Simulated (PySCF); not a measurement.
# Unknown compound

The spectra below were simulated for a compound C₅H₁₀O₂Si.

1H NMR (600 MHz, computed): δ 6.20 (m, 1H), 5.43 (m, 1H), 5.31 (m, 1H), 4.69 (s, 3H), 2.51 (m, 2H), 2.43 (m, 2H).

13C{1H} NMR (computed): δ 179.9 (C), 147.7 (CH), 122.8 (CH2), 40.4 (CH2), 38.2 (CH2).

Computed data (PySCF 2.14.0 with density-fitted response routines): structure optimised with GFN2-xTB, NMR shieldings at PBE0/pcSseg-1/GIAO. Fast rotation and ring inversion assumed for equivalent nuclei, one conformer, non-relativistic, isolated molecule.

Scale: 1H (31.72 ppm) and 13C (186.93 ppm) vs TMS (reference shieldings calculated alike).

Task: Which candidate is it?
A. O=C[C@H]1COCC[SiH2]1
B. C[SiH](C)/C=C/C(=O)O
C. C=CCCC(=O)O[SiH3]
D. CO[C@]1(C(C)=O)C[SiH2]1
E. C=C[C@]1(O)C[Si@@H](O)C1

Result: C. 

1. Rings plus π bonds: 2 (no ring in the answer).
2. 5 carbon signals for 5 carbons: no two carbons are equivalent.
3. Carbon types of the structure: 1 × C, 1 × CH, 3 × CH2, leaving 3 H on heteroatoms.
4. δC 179.9: carbonyl carbon.
5. δC 147.7: alkene CH; the olefinic region.
6. δC 122.8: terminal =CH2 carbon; the olefinic region.
7. δH 5.43, 5.31: hydrogen on a terminal =CH2 carbon; attached to an sp2 carbon and in the plane of the double bond.
8. δH 2.51: hydrogen on an allylic sp3 CH2; allylic position.

The others: C=C[C@]1(O)C[Si@@H](O)C1 would give 4 carbon signals, not 5; C[SiH](C)/C=C/C(=O)O would give 4 carbon signals, not 5; CO[C@]1(C(C)=O)C[SiH2]1 has carbons computed at 213.4, 79.3, 56.9, 24.4, 13.7, with a different DEPT pattern; O=C[C@H]1COCC[SiH2]1 would give 10 signals for carbon-bound and other non-exchanging H, not 6.

Shifts are as computed. Against solution values, carbons near 30 ppm lie about +3 ppm off and those near 130 ppm about +5 ppm. Of 1211 compounds with measured shifts, 218 miss one by over three times the rms of a fit or turn the order of signals round; such compounds aren't used in these exercises. Multiplicities follow the n + 1 count of equivalent neighbours, as no J values were calculated; m marks all less simple cases, F and P coupling included.

Timing: 5 timed runs behind this (PBE0/pcSseg-1 NMR shielding; inputs of 18 atoms) took 41 s to 2 min of wall time each (median 1.7 min), on one thread of Intel Xeon Platinum 8488C or Intel Xeon at 2.5 GHz. The hosts were shared, so the times are rough.
